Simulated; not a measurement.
The numbers below are computed, except where a source is named.
Valence configurations of Rg I (all share [Rn]). Code: a radial shooting solver on a logarithmic mesh with Libxc functionals. Model: scalar-relativistic Kohn-Sham, SCAN, spin-polarised, spherical densities, finite nucleus; open shells are filled with parallel spins first (spin-orbit coupling, left out, can overturn this in heavy ions); meta-GGA in the generalised Kohn-Sham scheme; Fermi nuclear charge, rms radius 6.05 fm (estimated from 0.836 A^(1/3) + 0.57 fm). Energies are relative to 5f14 6d10 7s1; eigenvalues in eV for spin up.

valence               E (eV)  moment (Bohr magnetons)    e(5f)    e(6d)   e(7p)    e(7s)
5f14 6d9 7s2          -1.883                        1  -65.344   -7.852       -   -9.256
5f14 6d10 7s1          0.000                        1  -63.497   -6.616       -   -8.761
5f14 6d9.5 7s1 7p0.5   2.938                        2  -65.615   -8.429  -1.808  -10.150
5f14 6d9 7s1 7p1       6.127                        3  -67.628  -10.111  -2.588  -11.347
5f14 6d10 7p1          8.361                        1  -65.930   -8.977  -2.188        -
5f14 6d8 7s1 7p2      13.471                        5  -71.673  -13.450  -3.678  -13.507
5f13 6d10 7s2         58.486                        1  -72.006   -8.533       -   -9.281
5f13 6d10 7s1 7p1     66.724                        3  -74.314  -10.815  -2.560  -11.488
5f13 6d10 7p2         76.254                        3  -76.480  -12.969  -3.490        -
5f13 6d8 7s2 7p2      76.372                        5  -80.824  -15.888  -3.782  -14.266

A standard periodic table (an extrapolation for this element) lists [Rn] 5f14 6d10 7s1 as the ground configuration; this level of theory puts 5f14 6d9 7s2 lower, by 1.883 eV. The energies are those of spherical high-spin densities, not of single terms.

Timing: 10 timed runs behind this took 0.31 to 0.37 s of wall time each (median 0.34 s), on one thread (processor not recorded).
